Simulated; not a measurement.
Total energies of [RuCp(C6H5OH)]+ (C₁₁H₁₁ORu⁺) from the program at PBE-D4/def2-TZVP, gas phase (1 Eh = 27.2114 eV = 2625.5 kJ/mol). The reference geometry is relaxed at PBE-D4/def2-SVP.

```xyz
24

Ru    0.140    0.151   -0.100
C     1.656    1.257   -1.212
C     0.551    0.957   -2.087
C     0.436   -0.476   -2.184
C     1.465   -1.060   -1.369
C     2.219    0.008   -0.764
H     2.012    2.259   -0.943
H    -0.084    1.691   -2.601
H    -0.307   -1.025   -2.776
H     1.647   -2.134   -1.232
H     3.080   -0.108   -0.095
C    -1.476   -1.148    0.895
O    -2.018   -2.320    0.538
C    -2.041    0.038    0.324
C    -1.546    1.325    0.696
C    -0.440    1.440    1.595
C     0.184    0.259    2.099
C    -0.313   -1.030    1.727
H    -1.545   -3.065    0.958
H    -2.867   -0.068   -0.393
H    -1.991    2.226    0.251
H    -0.030    2.429    1.842
H     1.074    0.333    2.741
H     0.194   -1.937    2.091
```

| state | geometry | energy (Eh) |
| --- | --- | --- |
| charge 1 singlet | reference | -595.40704 |
| charge 2 doublet | reference | -594.95284 |
| charge 2 doublet | relaxed at PBE-D4/def2-SVP | -594.96453 |
| charge 0 doublet | reference | -595.53578 |
| charge 0 doublet | relaxed at PBE-D4/def2-SVP | -595.56051 |
| charge 1 triplet | relaxed at PBE-D4/def2-SVP | -595.30997 |

In the def2 sets Ru takes a core potential; there is no spin–orbit coupling.

(1) Work out the vertical ionisation energy to the doublet.

(2) Work out the vertical electron affinity, to the doublet.

(3) Give the fundamental gap IE − EA, the Mulliken electronegativity (IE + EA)/2 and the hardness (IE − EA)/2.

(4) How much does the charge 2 doublet relax, and what is the adiabatic ionisation energy?

(5) How much does the charge 0 doublet relax, and what is the adiabatic electron affinity?

(6) Which of the charge 1 states is lowest, and how far above it are the others?

(1) E(charge 2 doublet) − E(charge 1 singlet) = -594.95284 − (-595.40704) = 0.45420 Eh = 12.36 eV. For comparison, −ε of the highest occupied level is 9.69 eV at this level, 2.67 eV less.

(2) E(charge 1 singlet) − E(charge 0 doublet) = -595.40704 − (-595.53578) = 0.12874 Eh = 3.50 eV.

(3) From the values in Eh: IE − EA = 0.45420 − 0.12874 = 0.32546 Eh = 8.86 eV; (IE + EA)/2 = 7.93 eV; (IE − EA)/2 = 4.43 eV. The HOMO–LUMO gap of the same run is 3.86 eV, 5.00 eV smaller than the fundamental gap.

(4) Relaxation: -594.95284 − (-594.96453) = 0.01169 Eh = 0.32 eV. Adiabatic ionisation energy: 0.44251 Eh = 12.04 eV, without zero-point energy. 

(5) Relaxation: -595.53578 − (-595.56051) = 0.02473 Eh = 0.67 eV. Adiabatic electron affinity: 0.15347 Eh = 4.18 eV, without zero-point energy. 

(6) The singlet. triplet: -595.30997 − (-595.40704) = 0.09707 Eh = 254.9 kJ/mol. A quintet, which d6 allows, wasn't run and may lie lower.

At PBE-D4/def2-TZVP the gap within one spin of the charge 2 doublet nearly closes, so an electron or hole may be smeared out by delocalisation error. At PBE-D4/def2-TZVP the gap within one spin of the charge 0 doublet nearly closes, so an electron or hole may be smeared out by delocalisation error.

Cost: 6 timed runs behind this (PBE-D4/def2-TZVP single point; inputs of 24 atoms) needed 11 to 73 s of wall time each (median 17 s), on 4 threads of Intel Xeon Platinum 8488C. Launch command: `dft run in.yaml --threads 4 --pin off --events-out ev --progress --plain --max-ram 9574MiB`. The hosts were shared with other jobs. The program was a development build.
